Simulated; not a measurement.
Input (RI-MP2/def2-QZVPPD):
A basis named .json is the Basis Set Exchange file of that set.

Input:
```yaml
crystal:
  periodic: [false, false, false]
  atoms:
    - {symbol: Cr, position_ang: [-0.00000000, -0.00000000, -0.91763345]}
    - {symbol: Cl, position_ang: [0.00000000, 0.00000000, 1.29548252]}
basis:
  gaussian:
    orbitals: def2-QZVPPD.json
    fitting: {mean_field: def2-universal-jkfit, correlation: def2-QZVPPD-RIFIT.json}
total_charge: -1
magnetization: {spin_polarized: true, initial_magnetization: 6}
correlation: {method: mp2, electrons: outside_noble_gas}
```

Output:

```
Functional definition: HF
integrals: 0.12 GiB planned
392 factors; integrals over basis functions are off by at most 1.5e0 eV
492 factors; integrals over basis functions are off by at most 7.5e-1 eV
mean field: 0.46 GiB planned
mean field evaluation 1: about -40891.9253 eV, gradient 2.1e1 eV
mean field evaluation 2: about -40896.1221 eV, gradient 1.4e1 eV
mean field evaluation 4: about -40897.5544 eV, gradient 2.1e0 eV
mean field evaluation 8: about -40897.6485 eV, gradient 5.2e-3 eV
mean field evaluation 16: about -40896.4519 eV, gradient 4.0e0 eV
mean field evaluation 32: about -40895.9609 eV, gradient 5.1e0 eV
mean field evaluation 64: about -40897.0347 eV, gradient 1.3e0 eV
mean field evaluation 96: about -40894.6571 eV, gradient 9.5e0 eV
mean field evaluation 128: about -40897.6472 eV, gradient 1.8e-1 eV
mean field -40897.64850549 eV, -1502.9608611551 hartree, gradient 4.0e-6 eV, S^2 12.007646; 12 other end points of the search recorded, 0 dependent functions left out
14 core orbitals not correlated
reference -40897.64850549 eV, -1502.9608611551 hartree; 10, 4 occupied and 148, 154 virtual orbitals, 492 factors
second order -9.23244557 eV of doubles, -0.00000000 eV of singles
Total energy: -40906.88095106 eV, -1503.3001472718 hartree
```

This state (charge -1, septet) is run at the relaxed geometry of the species with charge 0 and multiplicity 6.
